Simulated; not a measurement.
Mc0.9+, 114.1 electrons, occupied as [Rn] 5f14 6d10 7s1.1 7p3 (fractional occupations, a model configuration). Calculated with a radial shooting solver on a logarithmic mesh with Libxc functionals: Dirac Kohn-Sham, PBEsol, spin-unpolarised, spherical densities, finite nucleus; open shells fill j = l - 1/2 first; Fermi nuclear charge, rms radius 6.1 fm (estimated from 0.836 A^(1/3) + 0.57 fm).

Unscreened Slater integrals over Kohn-Sham orbitals (cm^-1). Large and small components are both included.

integral,value
"F0(7p3/2,7p3/2)",61431
"F2(7p3/2,7p3/2)",33426
"F0(7p3/2,7p1/2)",69054
"G2(7p3/2,7p1/2)",30481
"F0(7p3/2,7s1/2)",72123
"G1(7p3/2,7s1/2)",29976
"F0(7p3/2,6d5/2)",75508
"F2(7p3/2,6d5/2)",24674
"G1(7p3/2,6d5/2)",9884.7
"G3(7p3/2,6d5/2)",8167.1
"F0(7p1/2,7p1/2)",82338
"F0(7p1/2,7s1/2)",88594
"G1(7p1/2,7s1/2)",59497
"F0(7p1/2,6d5/2)",96432
"G3(7p1/2,6d5/2)",22448
"F0(7s1/2,7s1/2)",96966
"F0(7s1/2,6d5/2)",108630
"G2(7s1/2,6d5/2)",38708
"F0(6d5/2,6d5/2)",131020
"F2(6d5/2,6d5/2)",70137
"F4(6d5/2,6d5/2)",47330

The run behind this needed 0.28 s on one thread (processor not recorded).
